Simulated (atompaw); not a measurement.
## PBE PAW (atompaw) dataset for lanthanum, scalar-relativistic all-electron reference.

Input for atompaw 4.2.0.5:

```
La 57
GGA-PBE scalarrelativistic loggrid 2001 logderivrange -6 5 276
6 6 5 4 0 0
6 0 0
6 1 0
5 2 1
4 3 0
0 0 0
c
c
c
c
v
v
c
c
c
v
v
c
c
v
v
3
2.75 2.20 2.35 2.10
n
n
y
3
n
y
-0.45
n
bloechl sinc
4 1 troulliermartins
PWSCFOUT
UPFDX 0.0125d0 UPFXMIN -7.d0 UPFZMESH 57.d0
END
```

Command:

```bash
atompaw < La.input > La.log
```

The program printed (summary file):

```
Completed calculations for La (AE)

 Exchange-correlation type: GGA, Perdew-Burke-Ernzerhof

 Radial integration grid is logarithmic
 r0 =   1.1779470E-04 h =   6.7142977E-03   n =      2001 rmax =   8.0000000E+01

 Scalar relativistic calculation

 AEatom converged in  29 iterations
   nz     =  57.00
   delta  =       9.422018587197E-17

 All Electron Orbital energies:
  n  l      occupancy      energy
  1  0      2.0000000E+00 -2.8492046E+03
  2  0      2.0000000E+00 -4.5435199E+02
  3  0      2.0000000E+00 -9.7918231E+01
  4  0      2.0000000E+00 -2.0520609E+01
  5  0      2.0000000E+00 -3.7868142E+00
  6  0      0.0000000E+00 -9.9373808E-01
  2  1      6.0000000E+00 -4.0729860E+02
  3  1      6.0000000E+00 -8.2895067E+01
  4  1      6.0000000E+00 -1.5635432E+01
  5  1      6.0000000E+00 -2.5664086E+00
  6  1      0.0000000E+00 -7.3090995E-01
  3  2      1.0000000E+01 -6.1317835E+01
  4  2      1.0000000E+01 -8.5675337E+00
  5  2      1.0000000E+00 -1.0802625E+00
  4  3      0.0000000E+00 -1.2471248E+00

 Total energy
   Total                    :   -16985.33199797822454

 ---
 Completed calculations for La (SC)

 Exchange-correlation type: GGA, Perdew-Burke-Ernzerhof

 Radial integration grid is logarithmic
 r0 =   1.1779470E-04 h =   6.7142977E-03   n =      2001 rmax =   8.0000000E+01

 Scalar relativistic calculation

 SCatom converged in   4 iterations
   nz     =  57.00
   delta  =       2.679477742504E-16

 Valence Electron Orbital energies:
  n  l      occupancy      energy
   5  0      2.0000000E+00 -3.7868142E+00
   6  0      0.0000000E+00 -9.9373808E-01
   5  1      6.0000000E+00 -2.5664086E+00
   6  1      0.0000000E+00 -7.3090995E-01
   5  2      1.0000000E+00 -1.0802625E+00
   4  3      0.0000000E+00 -1.2471248E+00

 Total energy
   Total                    :   -16985.33199797849375
   Valence                  :     -456.63557286268474

 PAW parameters:
       lmax =            3
         rc =    2.7679927002080631
        irc =         1500
   rc_shape =    2.2030116700814877
    rc_vloc =    2.3560154287795405
    rc_core =    2.1018600864415675
   Vloc: Norm-conserving Troullier-Martins with l= 4;e=   1.0000E+00
   Projector type: Bloechl + Gram-Schmidt ortho.
   Sinc^2 compensation charge shape zeroed at   2.2030E+00

 Number of basis functions     8
 No.   n  nodes  l      Energy         Cp coeff         Occ
  1    5    4    0   -0.3786814E+01 -0.8469736E+01  0.2000000E+01
  2    6    5    0   -0.9937381E+00 -0.1126827E+02  0.0000000E+00
  3    5    3    1   -0.2566409E+01 -0.6442133E+01  0.6000000E+01
  4    6    4    1   -0.7309099E+00 -0.8237446E+01  0.0000000E+00
  5    5    2    2   -0.1080262E+01 -0.4934435E+01  0.1000000E+01
  6  999    3    2    0.3000000E+01 -0.7983160E+01  0.0000000E+00
  7    4    0    3   -0.1247125E+01  0.6368536E+01  0.0000000E+00
  8  999    1    3   -0.4500000E+00  0.1126845E+02  0.0000000E+00

 Eigenvalues of overlap operator (in the basis of projectors):
    1        1.04456293E-01
    2        3.29310961E-01
    3        3.84534724E-01
    4        1.73902191E+00
    5        1.99449427E+00
    6        2.56662848E+00
    7        2.78179486E+00
    8        2.05711361E+01

 Orbital leakage outside PAW augmentation regions
   orb  is_core?  %out_of_sphere
   1 0    T           0.00
   2 0    T           0.00
   3 0    T          -0.00
   4 0    T           0.00
   5 0    F           2.16
   6 0    F          82.51
   2 1    T           0.00
   3 1    T           0.00
   4 1    T           0.00
   5 1    F           6.86
   6 1    F          91.28
   3 2    T           0.00
   4 2    T           0.00
   5 2    F          37.12
   4 3    F           2.62

 Summary of PAW energies
   Total valence energy     :   -456.63557378711357
   Smooth energy            :     14.85663993689410
   One center               :   -471.49221372400768
   Smooth kinetic           :     36.90351307314591
   Vloc energy              :    -18.31791581389572
   Smooth exch-corr         :    -22.19493865598206
   One-center xc            :   -383.40030980400292

  Detected negative values for pseudo core + nhat
    which may cause trouble
  Please try reducing rc_core and or adjusting compensation charge shape
```

The run took about 11 s on one core of a shared server CPU.
